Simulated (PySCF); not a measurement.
C₂H₈BNO.
Bonds: B1–C2, C2–O3, O3–C4, C4–N5, B1–N5. Hydrogens: H6, H7 on B1; H8, H9 on C2; H10, H11 on C4; H12, H13 on N5.

Computed by this run: PBE0-D3(BJ)/def2-SVP geometry optimisation, gas phase (PySCF); density fitting, grid level 1; the optimiser is geomeTRIC in internal coordinates, started from a GFN2-xTB structure with every atom displaced at random (about 0.01 Å).

Step 5: E = -6405.6344 eV
```
atom  x, y, z in Å  |  force x, y, z in eV/Å
B1     -0.0669   -1.1535   -0.1320   -0.048   0.005   0.004
C2      1.2958   -0.2857   -0.4092    0.000   0.039  -0.001
O3      0.9218    1.1111   -0.2870    0.038  -0.014  -0.057
C4     -0.2073    1.2009    0.4666   -0.064  -0.015   0.055
N5     -1.1004    0.1161   -0.0152    0.050   0.004  -0.027
H6     -0.1034   -1.6997    0.9648    0.005  -0.008   0.001
H7     -0.4528   -1.8763   -1.0392    0.008   0.007  -0.005
H8      1.7164   -0.3932   -1.4204    0.014  -0.008   0.004
H9      2.1074   -0.4965    0.3091    0.001  -0.010   0.016
H10    -0.6635    2.1961    0.3388    0.003   0.005  -0.007
H11    -0.0514    1.0050    1.5483    0.005  -0.003  -0.009
H12    -1.8841   -0.0790    0.6066    0.002   0.003   0.013
H13    -1.4698    0.3531   -0.9376   -0.014  -0.005   0.014
```

Step 6: E = -6405.6362 eV
```
atom  x, y, z in Å  |  force x, y, z in eV/Å
B1     -0.0684   -1.1552   -0.1371   -0.053  -0.007  -0.022
C2      1.2961   -0.2865   -0.4032    0.003   0.045   0.010
O3      0.9170    1.1102   -0.3028    0.034  -0.006  -0.069
C4     -0.2057    1.2053    0.4586   -0.062  -0.026   0.098
N5     -1.1018    0.1149   -0.0046    0.057  -0.004  -0.060
H6     -0.1068   -1.7261    0.9468    0.005   0.003   0.000
H7     -0.4533   -1.8569   -1.0625    0.004   0.008   0.018
H8      1.7317   -0.4053   -1.4062    0.016  -0.006   0.001
H9      2.0976   -0.4849    0.3298    0.006  -0.016   0.022
H10    -0.6644    2.1987    0.3289    0.001   0.013  -0.022
H11    -0.0402    1.0192    1.5413    0.008  -0.006  -0.022
H12    -1.8763   -0.0781    0.6288   -0.002  -0.003   0.015
H13    -1.4838    0.3429   -0.9244   -0.016   0.006   0.032
```

Step 7: E = -6405.6389 eV
```
atom  x, y, z in Å  |  force x, y, z in eV/Å
B1     -0.0722   -1.1577   -0.1491   -0.027  -0.011  -0.052
C2      1.2966   -0.2866   -0.3922    0.005   0.024   0.015
O3      0.9069    1.1081   -0.3348    0.013   0.001  -0.056
C4     -0.2028    1.2113    0.4442   -0.033  -0.017   0.109
N5     -1.1038    0.1123    0.0130    0.036  -0.014  -0.071
H6     -0.1133   -1.7682    0.9125    0.004   0.013   0.001
H7     -0.4552   -1.8238   -1.1022   -0.003   0.005   0.037
H8      1.7639   -0.4267   -1.3775    0.015  -0.004  -0.003
H9      2.0758   -0.4626    0.3705    0.006  -0.013   0.024
H10    -0.6660    2.2019    0.3111   -0.003   0.015  -0.033
H11    -0.0157    1.0407    1.5263    0.005  -0.008  -0.029
H12    -1.8595   -0.0791    0.6692   -0.004  -0.010   0.014
H13    -1.5130    0.3288   -0.8976   -0.014   0.020   0.042
```

Question: Estimate the geometry and energy of step 8. (The exact step hangs on the optimiser's Hessian estimate; all steps are aligned on step 7, rigid shifts and turns removed.)

Answer: E = -6405.6410 eV, largest force 0.072 eV/Å
```
atom  x, y, z in Å  |  force x, y, z in eV/Å
B1     -0.0779   -1.1611   -0.1709    0.025  -0.003  -0.067
C2      1.2969   -0.2866   -0.3752   -0.006  -0.025   0.004
O3      0.8898    1.1022   -0.3867    0.003   0.015   0.000
C4     -0.1980    1.2188    0.4215    0.009   0.003   0.062
N5     -1.1060    0.1076    0.0388   -0.013  -0.023  -0.045
H6     -0.1227   -1.8266    0.8562   -0.001   0.014   0.006
H7     -0.4599   -1.7747   -1.1592   -0.009   0.001   0.038
H8      1.8170   -0.4583   -1.3280    0.009   0.000  -0.005
H9      2.0361   -0.4265    0.4350    0.000   0.001   0.017
H10    -0.6684    2.2052    0.2828   -0.005   0.007  -0.033
H11     0.0246    1.0696    1.4999   -0.001  -0.002  -0.022
H12    -1.8289   -0.0841    0.7310    0.002  -0.015   0.011
H13    -1.5609    0.3128   -0.8519   -0.011   0.027   0.033
```

The energy changes by -0.0020 eV. The first-order estimate −F·Δx gives -0.0033 eV and the mean of the old and new forces, exact on a quadratic surface, -0.0021 eV. The step makes an angle of 85° with the force vector and moves no atom by more than 0.084 Å.

What follows is the cost of the whole optimisation. Time: 43 s; peak memory 0.46 GiB. Hardware: Arm Neoverse V1, one thread, no GPU, shared host with 64 logical CPUs at a one-minute load of 44.
